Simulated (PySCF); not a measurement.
Compound: C5H12Si.
Z-matrix (Å and degrees, PBE0-D3(BJ)/def2-SVP geometry), rows numbered from 1:
```
C 
C   1  1.5119
C   2  1.5425  1  119.44
C   3  1.5494  2   88.83  1   142.00
Si  4  1.8813  3  119.26  2  -141.43
C   2  1.5427  1  119.49  3   106.31
H   1  1.1017  2  111.37  3  -173.35
H   1  1.1019  2  111.34  3    66.52
H   1  1.1024  2  110.92  3   -53.39
H   2  1.1039  1  109.92  3  -126.86
H   3  1.1038  2  110.88  1    28.98
H   3  1.1008  2  118.26  1   -96.76
H   4  1.1032  3  109.81  2    91.64
H   5  1.4972  4  111.30  3   172.43
H   5  1.4981  4  109.35  3    52.74
H   5  1.4973  4  111.12  3   -66.76
H   6  1.1037  2  110.99  1   -28.84
H   6  1.1007  2  118.19  1    96.93
```

Computed with PySCF at PBE0/pcSseg-1, non-relativistic, on one gas-phase PBE0-D3(BJ)/def2-SVP geometry that isn't relaxed in the solvent. The solvent is an IEF-PCM continuum (van der Waals radii × 1.2). Specific hydrogen bonds and non-electrostatic terms are outside this model.

```csv
run,E − E(gas) (kcal/mol),HOMO (eV),HOMO–LUMO gap (eV),dipole (D)
gas,0.00,-7.88,8.88,1.11
P,-0.56,-7.76,8.83,1.28
Q,-0.78,-7.73,8.81,1.34
```

Problem. The runs were made in chloroform and water. Which run belongs to which solvent?

Solution. P = chloroform, Q = water. The dielectric constants are 4.711 (chloroform), 78.36 (water), and the energy falls further as ε rises. In this model the ground state sees the solvent through ε alone.

Problem. How constant is the ratio of the lowering to (ε − 1)/(2ε + 1)?

Solution. 
| solvent | (ε − 1)/(2ε + 1) | E − E(gas) (kcal/mol) | ratio (kcal/mol) | polarisation term (kcal/mol) |
| --- | --- | --- | --- | --- |
| chloroform | 0.356 | -0.56 | -1.6 | -0.59 |
| water | 0.490 | -0.78 | -1.6 | -0.85 |

The ratio changes by +1.8 % in size from chloroform to water. The polarisation term is half the interaction of the solute with the induced surface charges.

Timing: 3 timed runs behind this (PBE0/pcSseg-1 NMR shielding; inputs of 18 atoms) needed 21 to 22 s of wall time each, on one thread of Arm Neoverse V1. The hosts were shared, so the times are rough.
